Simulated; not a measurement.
One change: `FCCCCl` becomes `[SiH3][AlH][CH2]CCl`.

PBE0-D4/def2-TZVP geometries, multiplicity 1. Each molecule was computed in one conformer, which needn't be the lowest.

```csv
property,`FCCCCl`
HOMO–LUMO gap (ωB97M-V/def2-TZVPP) / eV,13.40
size of the dipole moment (ωB97M-V/def2-TZVPP) / D,2.12
HOMO–LUMO gap (PBE0/def2-TZVPP) / eV,9.32
LUMO energy (B3LYP/def2-TZVPP) / eV,0.58
HOMO–LUMO gap (PBE/def2-TZVPP) / eV,6.77
LUMO energy (PBE0/def2-TZVPP) / eV,0.89
```

Question: Give the same properties after the change, and the shifts. (An estimate is asked.)

Answer: Computed: 
```tsv
property	`[SiH3][AlH][CH2]CCl`	shift
HOMO–LUMO gap (ωB97M-V/def2-TZVPP) / eV	9.14	-4.26
size of the dipole moment (ωB97M-V/def2-TZVPP) / D	1.79	-0.33
HOMO–LUMO gap (PBE0/def2-TZVPP) / eV	5.50	-3.82
LUMO energy (B3LYP/def2-TZVPP) / eV	-2.24	-2.82
HOMO–LUMO gap (PBE/def2-TZVPP) / eV	3.62	-3.15
LUMO energy (PBE0/def2-TZVPP) / eV	-2.06	-2.95
```

With PBE0 the HOMO rises by 0.88 eV and the LUMO falls by 2.95 eV, so the gap narrows by about 3.83 eV. PBE moves the HOMO by 0.57 eV and ωB97M-V by 1.19 eV. Dipoles are sizes alone; their direction can turn.

B3LYP here is the variant with VWN-RPA as its local correlation; programs differ in this.

Positive LUMOs are unbound, so they and the gaps depend on the basis.

Wall-clock times of runs on species here (11 to 13 atoms): PBE0-D4/def2-TZVPP single point (2 runs), 2.4 to 4.9 s each; wB97M-V/def2-TZVPP single point (2 runs), 9.5 to 18 s each; PBE0-D4/def2-TZVP relaxation (2 runs), 15 to 36 s each. They ran on 4 threads of Arm Neoverse V1 or Arm Neoverse V2. The hosts were shared, and the program was a development build.
